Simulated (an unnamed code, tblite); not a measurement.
Spin states of Nb(NEt)(OMe)3 (C₅H₁₄NNbO₃), each relaxed with r2SCAN-D4/def2-SVP in the unnamed code. Electronic energies in the gas phase.

In the def2 sets Nb takes a core potential; there is no spin–orbit coupling. The xTB rows come from tblite. Correlated methods freeze 9 core orbitals; core or outer-core shells of Nb are correlated, in sets that lack core-valence functions. Single mean-field runs in def2-TZVP are fitted with def2-universal-jkfit.

Singlet geometry:

```xyz
24

Nb    0.153    0.893    0.564
N    -0.376   -0.332   -0.597
C    -0.769   -1.355   -1.511
C    -0.115   -2.701   -1.204
H    -1.871   -1.472   -1.492
H    -0.515   -1.050   -2.546
H    -0.433   -3.470   -1.927
H     0.982   -2.615   -1.248
H    -0.387   -3.043   -0.193
O     0.137    0.106    2.300
C    -0.109   -1.067    3.018
H     0.839   -1.503    3.382
H    -0.622   -1.824    2.396
H    -0.744   -0.851    3.896
O    -1.057    2.362    0.462
C    -2.195    2.844   -0.190
H    -2.572    2.122   -0.938
H    -1.968    3.793   -0.708
H    -3.001    3.040    0.540
O     1.919    1.426    0.080
C     2.955    1.215   -0.832
H     2.690    0.443   -1.579
H     3.869    0.887   -0.305
H     3.190    2.151   -1.370
```

Triplet geometry:

| atom | x (Å) | y (Å) | z (Å) |
| --- | --- | --- | --- |
| Nb1 | -0.205 | 0.685 | 0.467 |
| N2 | 0.859 | -0.404 | -0.785 |
| C3 | 1.105 | -1.585 | -1.507 |
| C4 | 0.091 | -2.716 | -1.329 |
| H5 | 1.200 | -1.318 | -2.585 |
| H6 | 2.128 | -1.941 | -1.247 |
| H7 | 0.365 | -3.598 | -1.930 |
| H8 | 0.037 | -3.021 | -0.272 |
| H9 | -0.913 | -2.384 | -1.638 |
| O10 | -0.858 | 1.713 | -1.004 |
| C11 | -0.487 | 2.517 | -2.079 |
| H12 | -0.247 | 3.543 | -1.741 |
| H13 | -1.317 | 2.583 | -2.805 |
| H14 | 0.401 | 2.108 | -2.599 |
| O15 | 1.129 | 0.427 | 1.809 |
| C16 | 2.474 | 0.601 | 2.123 |
| H17 | 3.126 | 0.300 | 1.281 |
| H18 | 2.738 | -0.010 | 3.005 |
| H19 | 2.692 | 1.659 | 2.364 |
| O20 | -1.752 | 0.736 | 1.581 |
| C21 | -2.897 | 0.148 | 2.107 |
| H22 | -3.024 | -0.893 | 1.754 |
| H23 | -3.797 | 0.719 | 1.814 |
| H24 | -2.850 | 0.129 | 3.212 |

Only these spin states were relaxed.

```json
{"level": "GFN1-xTB", "triplet − singlet (kcal/mol)": "55.3", "lowest of these": "singlet", "remarks": "–"}
{"level": "GFN2-xTB", "triplet − singlet (kcal/mol)": "47.8", "lowest of these": "singlet", "remarks": "–"}
{"level": "PBE-D4/def2-TZVP", "triplet − singlet (kcal/mol)": "67.7", "lowest of these": "singlet", "remarks": "–"}
{"level": "r2SCAN-D4/def2-TZVP", "triplet − singlet (kcal/mol)": "64.0", "lowest of these": "singlet", "remarks": "–"}
{"level": "PBE0-D4/def2-TZVP", "triplet − singlet (kcal/mol)": "65.8", "lowest of these": "singlet", "remarks": "–"}
{"level": "r2SCAN0-D4/def2-TZVP", "triplet − singlet (kcal/mol)": "61.4", "lowest of these": "singlet", "remarks": "–"}
{"level": "ωB97M-V/def2-TZVP", "triplet − singlet (kcal/mol)": "66.9", "lowest of these": "singlet", "remarks": "–"}
{"level": "B2PLYP/def2-TZVP", "triplet − singlet (kcal/mol)": "74.4", "lowest of these": "singlet", "remarks": "test for broken spin undecided (singlet)"}
{"level": "RPA@PBE/def2-TZVP", "triplet − singlet (kcal/mol)": "71.8", "lowest of these": "singlet", "remarks": "test for broken spin undecided (singlet)"}
```

| state | donor atoms | mean metal–ligand distance (Å) | range (Å) | Mulliken spin on the metal (PBE0) |
| --- | --- | --- | --- | --- |
| singlet | 4 | 1.872 | 1.77–1.91 | 0 |
| triplet | 4 | 1.924 | 1.91–1.97 | 0.99 |

⟨S²⟩ at PBE0-D4/def2-TZVP: singlet 0.00 (pure 0.00), triplet 2.01 (pure 2.00).

Change of the triplet − singlet gap on mixing in exact exchange, in kcal/mol: PBE to PBE0 (25 % exact exchange) -1.9; r2SCAN to r2SCAN0 (25 % exact exchange) -2.6.

The xTB methods have no spin-polarisation term.

Time and hardware: 20 timed runs behind this (inputs of 24 atoms), on 1 to 2 threads of AMD EPYC 7R13, plus one NVIDIA H100 GPU for 16 of the runs. Among them: PBE-D4/def2-TZVP single point in the unnamed code (2 runs), 2.3 to 4.9 s each on one NVIDIA H100 GPU, with 2 threads; r2SCAN-D4/def2-TZVP single point in the unnamed code (2 runs), 2.6 to 4.8 s each on one NVIDIA H100 GPU, with 2 threads; r2SCAN0-D4/def2-TZVP single point in the unnamed code (2 runs), 2.9 to 6.5 s each on one NVIDIA H100 GPU, with 2 threads; wB97M-V/def2-TZVP single point in the unnamed code (2 runs), 5.5 to 7 s each on one NVIDIA H100 GPU, with 2 threads; r2SCAN-D4/def2-SVP relaxation in the unnamed code (2 runs), 72 s to 3.5 min each on one NVIDIA H100 GPU, with 2 threads. The hosts and some GPUs were shared, and the unnamed code was a development build.
